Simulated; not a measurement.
Reactions of `F[SiH2]C1CO1`.

Isolated molecules relaxed with PBE0-D4/def2-TZVP; ΔE leaves out vibrations. CCSD(T)/CBS is the MP2 limit (def2-TZVPP, def2-QZVPP) plus CCSD(T) − MP2 in def2-TZVPP, frozen cores. This one scheme is used for every species. For Se outer-core shells are correlated without core-valence functions, which leaves a few kJ/mol of doubt a bond. Scalar relativity is left out up to krypton. Each species was taken in one conformer, which may not be the lowest.

(1) Order these by ΔE at CCSD(T)/CBS, lowest first. (An estimate is asked.)
A. `F[SiH2]C1CO1` + H₂S → `SC1CO1` + `F[SiH3]`
B. `F[SiH2]C1CO1` + `F[SiH](F)S` → `F[SiH2]S[SiH](F)F` + `C1CO1`
C. `F[SiH2]C1CO1` + PH₃ → `F[SiH2]P` + `C1CO1`
D. `F[SiH2]C1CO1` + `OC[SeH]` → `F[SiH2]OC[SeH]` + `C1CO1`
E. `F[SiH2]C1CO1` + `O[Si](O)(O)O` → `O[Si](O)(O)O[SiH2]F` + `C1CO1`
F. `F[SiH2]C1CO1` + `N[SiH](O)O` → `O[SiH](O)N[SiH2]F` + `C1CO1`

Largest T1 diagnostic: 0.013, for PH₃.

## Answers

(1) E (-132.5 kJ/mol), D (-115.6 kJ/mol), F (-84.6 kJ/mol), B (-73.6 kJ/mol), C (-21.7 kJ/mol), A (+40.4 kJ/mol).

Wall-clock times of runs on species here: PBE0-D4/def2-TZVP vibrational analysis (12 runs), 2.9 s to 4.1 min each. They ran on 2 to 4 threads of various AMD EPYC, Arm Neoverse and Intel Xeon processors (where recorded). Some shared hosts; development build.
